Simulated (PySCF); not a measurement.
Input for PySCF:
```python
from pyscf import gto, scf, dft
from pyscf.hessian import thermo

mol = gto.Mole()
mol.atom = '''
    N    -1.06140850    0.13169662    0.22418033
    C     0.18990318    0.34917913   -0.04757028
    O     1.10912494   -0.56058354   -0.22579245
    H    -1.44342299   -0.81519448    0.32476738
    H    -1.71427542    0.91099338    0.34809553
    H     0.57513933    1.37191832   -0.15036395
'''
mol.basis = '3-21g'
mol.charge = 1
mol.spin = 1
mol.verbose = 3
mol.nucprop = {4: {'mass': 2.0141018}}
mol.build()

mf = dft.UKS(mol)
mf.xc = 'b3lyp'
mf.kernel()
hess = mf.Hessian().kernel()
freq = thermo.harmonic_analysis(mf.mol, hess)
thermo.dump_normal_mode(mf.mol, freq)
th = thermo.thermo(mf, freq['freq_au'], 298.15, 101325)
print('ZPE / Eh', th['ZPE'][0])
```

Question: What does this run give for the <S^2>, zero-point energy, harmonic frequencies (imaginary ones negative), total energy, number of basis functions, nuclear repulsion energy?

Answer: 
| Property | Value |
|---|---|
| <S^2> | 0.754 |
| zero-point energy | 26.4 kcal/mol |
| harmonic frequencies (imaginary ones negative) | 459, 619, 784, 994, 1010, 1117, 1286, 1548, 1615, 2532, 3049, 3483 cm⁻¹ |
| total energy | -168.597043 Ha |
| number of basis functions | 33 |
| nuclear repulsion energy | 70.0802 Eh |

These values belong to the state on which the SCF converged, which isn't shown to be the lowest.

Question: Roughly what does it cost on one core?

Answer: roughly 40 core-seconds.
